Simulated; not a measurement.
Se3+, 31 electrons, occupied as [Ar] 3d10 4s2 4p1 (the NIST ground configuration). Calculated with a radial shooting solver on a logarithmic mesh with Libxc functionals: scalar-relativistic Kohn-Sham, PBE, spin-unpolarised, spherical densities, point nucleus.

Local quantities along the radius. ELF = 1/(1 + alpha^2) is the electron localisation function; alpha = (tau - tau_W)/tau_unif compares the Pauli kinetic energy density with that of the uniform gas. tau is taken from the large components.

```
   r/bohr * ELF (the largest magnitude, 1, reaches the edge; | marks zero)
 0.002501 |                                                      *
 0.003256 |                                                      *
  0.00424 |                                                      *
 0.005521 |                                                      *
  0.00719 |                                                      *
 0.009437 |                                                      *
  0.01229 |                                                      *
    0.016 |                                                      *
  0.02083 |                                                     *
  0.02713 |                                                    *
  0.03533 |                                               *
    0.046 |                                 *
   0.0599 |                 *
  0.07799 |                 *
   0.1016 |                              *
   0.1322 |                                         *
   0.1722 |                                         *
    0.226 |                       *
   0.2943 |            *
   0.3832 |                            *
    0.499 |                                         *
   0.6498 |                                        *
   0.8461 |                           *
    1.102 |           *
    1.435 |               *
    1.868 |                                  *
    2.432 |                                 *
    3.167 |          *
    4.124 |*
     5.37 *
```

On this mesh the ELF has minima near r = 0.069, 0.29, 1.3 bohr, which separate the shells, and maxima near 0.15 (0.79), 0.57 (0.78), 2.1 (0.68).

Timing: the calculation behind this took 0.09 s (wall time) on one thread of Arm Neoverse V2. The host was shared with other jobs, which can slow a run.
